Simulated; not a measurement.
Reactions of CH$_{9}$AlBNSi, SMILES `BN([SiH3])[CH2][AlH2]`.

Computed with an electronic-structure code on PBE0-D4/def2-TZVP structures; ΔE is electronic, products minus reactants. CCSD(T)/CBS is the MP2 limit (def2-TZVPP, def2-QZVPP) plus CCSD(T) − MP2 in def2-TZVPP, frozen cores. This one scheme is used for every species. Functionals use def2-TZVPP. Elements past krypton have def2 core potentials. For Sn outer-core shells are correlated without core-valence functions, which leaves a few kJ/mol of doubt a bond. Each species was taken in one conformer, which may not be the lowest. Close contacts that the SMILES don't draw, and that count in the energies: H···Al 1.95 Å in `BN([SiH3])[CH2][AlH2]`; Al···S 2.51 Å in `N=CS[CH2][AlH2]`.

| reaction | CCSD(T)/CBS(def2) (kcal/mol) |
| --- | --- |
| `BN([SiH3])[CH2][AlH2]` + `N[SiH3]` → `[AlH2][NH][SiH3]` + `BN(C)[SiH3]` | -23.7 |
| `BN([SiH3])[CH2][AlH2]` + `[SH][SnH3]` → `[AlH2][S][SnH3]` + `BN(C)[SiH3]` | -29.1 |
| `BN([SiH3])[CH2][AlH2]` + `C#CSC` → `CSC#[C][AlH2]` + `BN(C)[SiH3]` | ? |
| `BN([SiH3])[CH2][AlH2]` + `CCN` → `CC[NH][AlH2]` + `BN(C)[SiH3]` | -21.4 |
| `BN([SiH3])[CH2][AlH2]` + CH₃OH → `CO[CH2][AlH2]` + `BN[SiH3]` | ? |
| `BN([SiH3])[CH2][AlH2]` + `N=CS` → `N=CS[CH2][AlH2]` + `BN[SiH3]` | -7.8 |

(1) Fill in the missing values. (An estimate is asked.)

Largest T1 diagnostic: 0.014, for `N=CS[CH2][AlH2]`.

## Answers

(1) The program gave: `BN([SiH3])[CH2][AlH2]` + `C#CSC` → `CSC#[C][AlH2]` + `BN(C)[SiH3]`: -15.4 kcal/mol; `BN([SiH3])[CH2][AlH2]` + CH₃OH → `CO[CH2][AlH2]` + `BN[SiH3]`: +9.3 kcal/mol.

Wall times of runs on species here (6 to 14 atoms): PBE0-D4/def2-TZVPP single point (15 runs), 0.6 to 5.5 s each; MP2/def2-QZVPP single point (12 runs), 4.4 to 47 s each; CCSD(T)/def2-TZVPP single point (15 runs), 3.6 s to 17 min each; PBE0-D4/def2-TZVP vibrational analysis (11 runs), 15 s to 3.8 min each. They ran on 2 to 4 threads of various AMD EPYC and Arm Neoverse processors (where recorded). Some hosts were shared, so the times are rough. The program was a development build.
